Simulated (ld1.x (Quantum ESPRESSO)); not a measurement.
# Pseudopotential generation for Gd: PAW, LDA (PZ), fully relativistic.

Input for ld1.x (Quantum ESPRESSO) 7.5:

```
&input
   title='Gd', zed=64., rel=2, dft='PZ', iswitch=3,
   config='[Xe] 4f7 5d1 6s2 6p0', rel_dist='average',
   nld=7, rlderiv=3.95, eminld=-3.0, emaxld=5.0, deld=0.02
 /
 &inputp
   pseudotype=3, lpaw=.true., tm=.true., lloc=-2, rcloc=1.10,
   nlcc=.true., new_core_ps=.true., rcore=0.80,
   which_augfun='BESSEL', rmatch_augfun=0.85,
   file_pseudopw='Gd.UPF', file_wfcaegen='ae.wfc', file_wfcncgen='nc.wfc', file_beta='beta', file_chi='chi', file_wfcusgen='us.wfc'
 /
8
6S  1  0   2.00   0.00  2.65  3.35  0.0
6S  1  0   0.00   0.20  2.65  3.35  0.0
6P  2  1   0.00   0.00  3.45  3.65  0.0
6P  2  1   0.00   3.55  3.45  3.65  0.0
5D  3  2   1.00   0.00  1.80  2.45  0.0
5D  3  2   0.00   3.95  1.80  2.45  0.0
4F  4  3   7.00   0.00  1.00  1.25  0.0
4F  4  3   0.00   1.20  1.00  1.25  0.0
 &test
   configts(1)='4f7 5d1 6s2 6p0'
 /
```

Command:

```bash
ld1.x < Gd.in > Gd.out
```

The program printed (shortened: banner, matrices, multipoles, cross overlaps and the repeated all-electron block are left out):

```
[... start of the log left out ...]

     ------------------- End of pseudopotential generation -------------------

 classical turning point too close to mesh           4           3           3
 classical turning point too close to mesh           4           3          -4
     Computing logarithmic derivative in   3.94475

       Warning: n=1, l=0 expected 0 nodes, found 1
       Setting wfc to zero for this iteration
       (This warning will only be printed once per wavefunction)

       Zero norm: self consistency problem; state:  5 (l=  0, j=0.5)

       Warning: n=4, l=3 expected 0 nodes, found 1
       Setting wfc to zero for this iteration
       (This warning will only be printed once per wavefunction)

       Zero norm: self consistency problem; state:  5 (l=  0, j=0.5)
       Zero norm: self consistency problem; state:  5 (l=  0, j=0.5)
       Zero norm: self consistency problem; state:  5 (l=  0, j=0.5)
       Zero norm: self consistency problem; state:  1 (l=  3, j=2.5)
       Zero norm: self consistency problem; state:  2 (l=  3, j=3.5)

       Warning: n=3, l=2 expected 0 nodes, found 1
       Setting wfc to zero for this iteration
       (This warning will only be printed once per wavefunction)

       Zero norm: self consistency problem; state:  3 (l=  2, j=1.5)
       Zero norm: self consistency problem; state:  4 (l=  2, j=2.5)

 %%%%%%%%%%%%%%%%%%%%%%%%%%%%%%%%%%%%%%%%%%%%%%%%%%%%%%%%%%%%%%%%%%%%%%%%%%%%%%
     Error in routine new_paw_hamiltonian (1):
     negative rho
 %%%%%%%%%%%%%%%%%%%%%%%%%%%%%%%%%%%%%%%%%%%%%%%%%%%%%%%%%%%%%%%%%%%%%%%%%%%%%%

     stopping ...
```

The run stopped because the pseudo-density turned negative during the self-consistent test, most likely because a state had been found with a wrong node count and its wave set to zero before.

The run took about 0.93 s on one core of a shared server CPU.
